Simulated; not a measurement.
Values are calculated unless marked as measured or tabulated.
Bi LXXIII, configuration [He] 2s2 2p5 3s1 4s1 (not the ground configuration). Code: a radial shooting solver on a logarithmic mesh with Libxc functionals. Model: scalar-relativistic Kohn-Sham, PBE, spin-polarised, spherical densities, finite nucleus; open shells are filled with parallel spins first (spin-orbit coupling, left out, can overturn this in heavy ions); Fermi nuclear charge, rms radius 5.5211 fm.

Unscreened Slater integrals over Kohn-Sham orbitals (eV). They are taken over the spin-up orbitals.

\begin{tabular}{lr}
integral & value \\ \hline
F0(4s,4s) & 84.271 \\
F0(4s,3s) & 102.45 \\
G0(4s,3s) & 8.6005 \\
F0(4s,2p) & 118.89 \\
G1(4s,2p) & 7.1249 \\
F0(4s,2s) & 117.67 \\
G0(4s,2s) & 5.4770 \\
F0(3s,3s) & 156.16 \\
F0(3s,2p) & 203.71 \\
G1(3s,2p) & 21.949 \\
F0(3s,2s) & 200.46 \\
G0(3s,2s) & 17.823 \\
F0(2p,2p) & 419.00 \\
F2(2p,2p) & 197.95 \\
F0(2p,2s) & 393.11 \\
G1(2p,2s) & 226.34 \\
F0(2s,2s) & 377.20 \\
\end{tabular}

Derived for the open shells (J is the average intra-shell exchange parameter used in DFT+U). 2p: J = F2/5 = 39.59 eV.

Time and hardware: the run behind this took 0.17 s of wall time on one thread of Intel Xeon Platinum 8259CL. The host was shared with other jobs.
